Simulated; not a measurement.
Kinetic energies: the exact non-interacting value of the Kohn-Sham orbitals and orbital-free approximations, in hartree. Species: Fr51+ [Kr]; Th4+ [Rn]; Mo [Kr] 4d5 5s1; O4+ [He] 2s2. Method: non-relativistic Kohn-Sham, PBE, spin-polarised, spherical densities, point nucleus; computed with a radial shooting solver on a logarithmic mesh with Libxc functionals. Every spin shell is full or empty, so the densities are truly spherical. Functionals are evaluated on that one density, not self-consistently.

functional        Fr51+     Th4+       Mo      O4+
exact           20567.8  24356.2  3975.27  68.2089
Thomas-Fermi      19536    23277   3753.8   60.925
von Weizsacker   7844.4   8288.7   1750.8   60.939
TF + vW           27380    31566   5504.6   121.86
TF + vW/9         20408    24198   3948.4   67.696
TF + vW/5         21105    24935   4104.0   73.113
LC94              20555    24366   3978.4   67.719
APBEK             20562    24371   3981.0   67.739
revAPBEK          20594    24402   3988.8   68.265
Pearson           20365    24164   3936.9   64.923
LKT               24122    28068   4792.0   102.72
PG1               23349    27246   4618.9   97.799
Ernzerhof         20462    24246   3960.7   69.029

Cost: 4 timed runs behind this took 0.09 to 0.3 s of wall time each, on one thread of Intel Xeon Platinum 8375C. The hosts were shared, so the times are rough.
